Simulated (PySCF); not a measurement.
Compound: RuCp(CO)2(SiH3), C7H8O2RuSi (singlet state).
Bonds: Ru1–C2, Ru1–C3, Ru1–C4, Ru1–C5, Ru1–C6, Ru1–C12, Ru1–C14, Ru1–Si16, C2–C3, C2–C6, C3–C4, C4–C5, C5–C6, C12–O13, C14–O15. Hydrogens: H7 on C2; H8 on C3; H9 on C4; H10 on C5; H11 on C6; H17, H18, H19 on Si16.

Computed with PySCF, PBE0-D3(BJ)/def2-SVP geometry optimisation, gas phase, def2 core potentials past Kr.

(1) Give the optimised bond lengths and angles.

Answers

(1) 
```
                        bond  length (Å)
      Ru1–C2, Ru1–C5, Ru1–C6       2.251
              Ru1–C3, Ru1–C4       2.267
            Ru1–C12, Ru1–C14       1.854
                    Ru1–Si16       2.392
                C2–C3, C4–C5       1.435
         C2–C6, C3–C4, C5–C6       1.422
      C2–H7 and 4 like bonds       1.089
            C12–O13, C14–O15       1.148
Si16–H17, Si16–H18, Si16–H19       1.502
```

Bonds in one row agree within 0.01 Å and their mean is given. A selection of angles:
```
       angle  degrees
   C2–Ru1–C3     37.0
   C2–Ru1–C4     61.4
  C2–Ru1–C12    163.1
  C2–Ru1–C14    102.9
 C2–Ru1–Si16    104.6
   C3–Ru1–C4     36.4
  C3–Ru1–C12    130.7
  C3–Ru1–C14    101.9
 C3–Ru1–Si16    141.6
  C6–Ru1–C12    134.0
 C6–Ru1–Si16     85.8
 C12–Ru1–C14     90.8
C12–Ru1–Si16     86.0
   Ru1–C2–C3     72.2
    C3–C2–C6    107.9
 Ru1–C12–O13    178.8
```

Dihedral angles: C2–Ru1–C4–C3 -38° (synclinal); C2–Ru1–C5–C4 -79° (synclinal).

Si16 (silicon bonded to Ru and 3 H) is distorted tetrahedral (angles from 106.0° to 115.2°). Ru1 (ruthenium bonded to 7 C and Si) has angles from 36.4° to 163.1°. The 7 C–Ru bonds span 1.854 Å (Ru1–C14) to 2.268 Å (Ru1–C4), a spread of 0.414 Å.

Point group: Cs (every atom within 0.08 Å of its image). No frequency check.

On one thread, Arm Neoverse V2 (aarch64) (shared host), this took 9.3 min and 1.4 GiB of memory at its peak. That covers the optimisation of the geometry.
